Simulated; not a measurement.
Species: H. Configuration: 1s1.

Calculated with a radial shooting solver on a logarithmic mesh with Libxc functionals: non-relativistic Kohn-Sham, r2SCAN, spin-polarised, spherical densities, point nucleus; open shells are filled with parallel spins first; meta-GGA in the generalised Kohn-Sham scheme.

Energy parts (eV):
total: -13.610
kinetic: 13.610
electron-nucleus: -27.211
Hartree: 8.445
exchange-correlation: -8.455

Orbitals (lengths in bohr, moments of r in powers of bohr):
orbital  occ.  eigenvalue (eV)    <r>  <r^2>   <1/r>  <r^4>
1s up       1          -8.0258  1.517  3.105  1.0000  25.17

The highest occupied level is 1s up at -8.026 eV. The density falls to 0.001 e/bohr^3 at r = 2.90 bohr. Virial ratio -V/T = 2.00000. The spin density at the nucleus is 0.3262 e/bohr^3 (1s 0.3262), a Fermi contact field of 17.1 T.

Run time: the calculation behind this needed 0.03 s of wall time on one thread (processor not recorded).
